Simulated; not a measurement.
All-electron atom: Rn47+ in [Kr] 4d3 (the NIST ground configuration).

Calculated with a radial shooting solver on a logarithmic mesh with Libxc functionals: scalar-relativistic Kohn-Sham, PBE, spin-polarised, spherical densities, finite nucleus; open shells are filled with parallel spins first (spin-orbit coupling, left out, can overturn this in heavy ions); Fermi nuclear charge, rms radius 5.6915 fm.

Energy parts (eV):
part                       energy
total                  -599101.45
kinetic                 692448.58
electron-nucleus      -1406151.08
Hartree                 123435.87
exchange-correlation     -8834.82

Orbitals (lengths in bohr, moments of r in powers of bohr; <r^-3> diverges for s and p1/2; r(90%) holds 90 % of the orbital's charge):
[
 {"orbital": "1s up", "occ.": "1", "eigenvalue (eV)": "-100892.4", "<r^2>": "0.0003153", "<1/r>": "109.2", "r(90%)": "0.0277", "<r^-3>": "-"},
 {"orbital": "1s down", "occ.": "1", "eigenvalue (eV)": "-100892.4", "<r^2>": "0.0003153", "<1/r>": "109.2", "r(90%)": "0.0277", "<r^-3>": "-"},
 {"orbital": "2s up", "occ.": "1", "eigenvalue (eV)": "-20289.36", "<r^2>": "0.004747", "<1/r>": "25.71", "r(90%)": "0.0985", "<r^-3>": "-"},
 {"orbital": "2s down", "occ.": "1", "eigenvalue (eV)": "-20285.11", "<r^2>": "0.004747", "<1/r>": "25.72", "r(90%)": "0.0985", "<r^-3>": "-"},
 {"orbital": "2p up", "occ.": "3", "eigenvalue (eV)": "-17568.16", "<r^2>": "0.004112", "<1/r>": "22.19", "r(90%)": "0.0947", "<r^-3>": "35870"},
 {"orbital": "2p down", "occ.": "3", "eigenvalue (eV)": "-17564.60", "<r^2>": "0.004112", "<1/r>": "22.19", "r(90%)": "0.0947", "<r^-3>": "35880"},
 {"orbital": "3s up", "occ.": "1", "eigenvalue (eV)": "-6670.131", "<r^2>": "0.02982", "<1/r>": "9.632", "r(90%)": "0.237", "<r^-3>": "-"},
 {"orbital": "3s down", "occ.": "1", "eigenvalue (eV)": "-6667.997", "<r^2>": "0.02979", "<1/r>": "9.634", "r(90%)": "0.236", "<r^-3>": "-"},
 {"orbital": "3p up", "occ.": "3", "eigenvalue (eV)": "-5896.022", "<r^2>": "0.03102", "<1/r>": "8.628", "r(90%)": "0.244", "<r^-3>": "8723"},
 {"orbital": "3p down", "occ.": "3", "eigenvalue (eV)": "-5893.626", "<r^2>": "0.03099", "<1/r>": "8.631", "r(90%)": "0.244", "<r^-3>": "8725"},
 {"orbital": "3d up", "occ.": "5", "eigenvalue (eV)": "-5173.203", "<r^2>": "0.02548", "<1/r>": "8.061", "r(90%)": "0.228", "<r^-3>": "1028"},
 {"orbital": "3d down", "occ.": "5", "eigenvalue (eV)": "-5169.608", "<r^2>": "0.02546", "<1/r>": "8.060", "r(90%)": "0.228", "<r^-3>": "1027"},
 {"orbital": "4s up", "occ.": "1", "eigenvalue (eV)": "-3058.155", "<r^2>": "0.1198", "<1/r>": "4.602", "r(90%)": "0.462", "<r^-3>": "-"},
 {"orbital": "4s down", "occ.": "1", "eigenvalue (eV)": "-3047.131", "<r^2>": "0.1199", "<1/r>": "4.601", "r(90%)": "0.462", "<r^-3>": "-"},
 {"orbital": "4p up", "occ.": "3", "eigenvalue (eV)": "-2773.979", "<r^2>": "0.1304", "<1/r>": "4.213", "r(90%)": "0.484", "<r^-3>": "2854"},
 {"orbital": "4p down", "occ.": "3", "eigenvalue (eV)": "-2763.151", "<r^2>": "0.1306", "<1/r>": "4.210", "r(90%)": "0.485", "<r^-3>": "2849"},
 {"orbital": "4d up", "occ.": "3", "eigenvalue (eV)": "-2487.866", "<r^2>": "0.1300", "<1/r>": "3.935", "r(90%)": "0.490", "<r^-3>": "329.4"},
 {"orbital": "4d down", "occ.": "0", "eigenvalue (eV)": "-2477.041", "<r^2>": "0.1302", "<1/r>": "3.934", "r(90%)": "0.491", "<r^-3>": "329.2"}
]

The highest occupied level is 4d up at -2487.9 eV. Summed over all electrons, <r^2> = 1.948 bohr^2, which gives a Langevin (diamagnetic) susceptibility term of -1.54 x 10^-6 cm^3/mol. The spin density at the nucleus is -65.28 e/bohr^3 (1s -6.19, 2s -61.22, 3s -8.00, 4s 10.13). Spin moment in Bohr magnetons: 3. The density falls to 0.001 e/bohr^3 at r = 0.91 bohr. The electron density at the nucleus is 4.096e+06 e/bohr^3 (large components only). For comparison, the ionisation energy in NIST's Atomic Spectra Database is 2535 eV (theoretical). In exact Kohn-Sham theory the highest level is minus the ionisation energy, but local and semilocal functionals leave it too shallow, through self-interaction and a potential that decays too fast; potentials with the right tail come closer.

Cost: the run behind this took 0.17 s of wall time on one thread (processor not recorded).
